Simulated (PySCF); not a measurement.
**A survey of ²⁹Si NMR shifts**

Level of theory: σ from GIAO-PBE0/pcSseg-1, geometry: GFN2-xTB, in PySCF 2.14.0 with density-fitted response routines (non-relativistic, one averaged value for each set of equivalent atoms, no solvent, single conformer).

Shieldings were converted by a linear fit to measured shifts: ²⁹Si: δ = 279.94 − 0.822σ (rms 8.9 ppm, 72 shifts, 25.8 ppm with the 6 outliers that the fit left out vs TMS, solution or neat liquid). Occasional misses reach two or three times the rms, and more in compound classes unlike the fitted ones.

Q: Give the ²⁹Si shifts of `C=C(C)[C@@](C)(NC)[SiH2]C`, `[SiH3]O/C=C\c1cccs1`, `CCO[Si@@H](F)O[SiH3]`, `C#CC(=C=S)[SiH2]COC`, `FC[SiH2]OCO[SiH3]`.

A: 
```
                                        compound                       environment  δ (ppm)
                       C=C(C)[C@@](C)(NC)[SiH2]C        silicon bonded to 2 C, 2 H    -26.7
                             [SiH3]O/C=C\c1cccs1          silicon bonded to O, 3 H    -38.2
[CH3:1][CH2:2][O:3][Si@@H:4]([F:5])[O:6][SiH3:7]     Si7: silicon bonded to O, 3 H    -42.7
[CH3:1][CH2:2][O:3][Si@@H:4]([F:5])[O:6][SiH3:7]  Si4: silicon bonded to F, 2 O, H    -63.5
                             C#CC(=C=S)[SiH2]COC        silicon bonded to 2 C, 2 H    -36.4
   [F:1][CH2:2][SiH2:3][O:4][CH2:5][O:6][SiH3:7]  Si3: silicon bonded to C, O, 2 H    -31.6
   [F:1][CH2:2][SiH2:3][O:4][CH2:5][O:6][SiH3:7]     Si7: silicon bonded to O, 3 H    -46.7
```

Cost: 5 timed runs behind this (PBE0/pcSseg-1 NMR shielding; inputs of 16 to 26 atoms) took 49 to 85 s of wall time each (median 59 s), on one thread of Arm Neoverse N1 or Arm Neoverse V1. The hosts were shared with other jobs, which can slow a run.
